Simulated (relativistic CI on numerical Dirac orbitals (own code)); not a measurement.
Radial Dirac CI calculation of Ir67+.

Command:

```sh
python run_levels.py task.json out
```

Input:

```
atom Ir  Z=77  charge=67  electrons=10
nucleus A=193  rms_radius_fm=5.4032
hamiltonian dirac-coulomb  breit=on  qed=on  c_scale=1
orbitals kli  potential=per-configuration
slater_scale 1
correlation none
mixing on
grid step=0.0125 r_max=2.1
scf mixing=0.1 start=green max_iterations=150 tolerance=1e-06 node_fill=0.05
configurations
  [He] 2s2 2p6
  [He] 2s2 2p5 3s
end
```

Output:

```
SCF 1: [He] 2s2 2p6
 iter      energy (Ha)   residual   last orbital (Ha)
    1    -12079.456179   4.23e+00   -734.64259
    2    -12083.201513   3.81e+00   -723.42187
    3    -12099.052009   7.26e-02   -626.91753
    4    -12099.058011   5.31e-02   -627.22275
    5    -12099.065518   1.28e-04   -627.46900
    6    -12099.065516   8.84e-05   -627.47187
    7    -12099.065517   2.29e-06   -627.47206
    8    -12099.065517   6.12e-07   -627.47210
SCF 2: [He] 2s2 2p5 3s
 iter      energy (Ha)   residual   last orbital (Ha)
    1    -11729.781743   4.09e+00   -339.16457
    2    -11732.983212   3.68e+00   -334.56721
    3    -11746.595542   6.26e-02   -295.83631
    4    -11746.598579   4.49e-02   -295.87966
    5    -11746.601001   1.37e-04   -295.59736
    6    -11746.600997   1.17e-04   -295.59796
    7    -11746.601002   1.20e-06   -295.59749
    8    -11746.601002   5.90e-07   -295.59750
orbital energies (Ha): 1s -3022.7026  2s -706.4580  2p1/2 -689.3843  2p3/2 -627.4721
configuration averages (Ha): Dirac-Coulomb, Breit, QED
  2p6                         -12099.065517   14.824126   12.863053
  2p5 3s                      -11746.601002   13.780109   12.986054
levels: no., configuration, term, J, E (cm-1), weight
   1 2p6                    1S   0                0.0  1.00
   2 2p5 3s                 3P*  2         72645068.0  1.00
   3 2p5 3s                 1P*  1         72718868.0  0.66
   4 2p5 3s                 3P*  0         86100428.9  1.00
   5 2p5 3s                 3P*  1         86124517.8  0.66
lowest total energy -12071.378338 Ha
end: converged
```

Against the reference input this run has: SCF tolerance 1e-06, SCF mixing 0.1. The reference run ends at -12071.378338 Ha with Breit and QED terms. The change (SCF tolerance 1e-06, SCF mixing 0.1) leaves the energy and the levels as they were.
